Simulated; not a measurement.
Reactions of `CC/C=C(/C)CC`.

Computed with an electronic-structure code on PBE0-D4/def2-TZVP structures; ΔE is electronic, products minus reactants. CBS: MP2 limit from def2 TZ/QZ plus the TZ coupled-cluster correction, frozen cores. This one scheme is used for every species, atoms too. For atomizations the MP2-based limit and the directly extrapolated one differ by several kJ/mol either way, and by 10 to 25 for some Ge, Se and Sn compounds, so smaller differences from it don't rank the levels. Double bonds are as drawn, so ΔE can hold a change between cis and trans. Functionals use def2-TZVPP. Open shells (•) are unrestricted, without spin–orbit coupling. Spin–orbit coupling would lower the free atoms: a little for C. Elements past krypton have def2 core potentials. Bonds to Sn are less sure, by a few kJ/mol each and by 10 to 20 or more in all where they break to atoms, as the def2 sets lack core-valence functions. One conformer a species, not always the lowest.

| reaction | CCSD(T)/CBS(def2) (kcal/mol) |
| --- | --- |
| `CC/C=C(/C)CC` + `F[SiH2][SiH3]` → `CC[SiH2][SiH2]F` + `C/C=C/CC` | ? |
| `CC/C=C(/C)CC` + `CBN` → `CBNC` + `C/C=C(/C)CC` | 7.6 |
| `CC/C=C(/C)CC` → `CC/C=C(\C)CC` | 0.1 |
| `CC/C=C(/C)CC` → `CCC1CCCC1` | -12.9 |
| `CC/C=C(/C)CC` → `C/C=C(/C)CC` + `[CH2]` (triplet) | 104.1 |
| `CC/C=C(/C)CC` + H₂ → `CC/C=C\CC` + CH₄ | ? |
| `CC/C=C(/C)CC` → 7 C• + 14 H• | 2040.5 |
| `CC/C=C(/C)CC` + CH₄ → `C/C=C(/C)CC` + `CC` | 2.1 |
| `CC/C=C(/C)CC` + `O[CH2][SnH3]` → `C[CH](O)[SnH3]` + `C/C=C(/C)CC` | -3.1 |
| `CC/C=C(/C)CC` → `C=CCCCCC` | ? |

Problem. Fill in the missing values. (An estimate is asked.)

Solution. The program gave: `CC/C=C(/C)CC` + `F[SiH2][SiH3]` → `CC[SiH2][SiH2]F` + `C/C=C/CC`: -5.4 kcal/mol; `CC/C=C(/C)CC` + H₂ → `CC/C=C\CC` + CH₄: -13.4 kcal/mol; `CC/C=C(/C)CC` → `C=CCCCCC`: +4.3 kcal/mol.

Largest T1 diagnostic: 0.012, for `O[CH2][SnH3]`.

Wall times of runs on species here (2 to 21 atoms): PBE0-D4/def2-TZVPP single point (17 runs), 0.05 to 7.5 s each on 2 to 4 threads, plus one NVIDIA H100 GPU for 6 of the runs; PBE0-D4/def2-TZVP vibrational analysis (9 runs), 0.15 s to 3.1 min each on 2 to 4 threads. They ran on various AMD EPYC, Arm Neoverse and Intel Xeon processors (where recorded). Some hosts and some GPUs were shared with other jobs. The program was a development build.
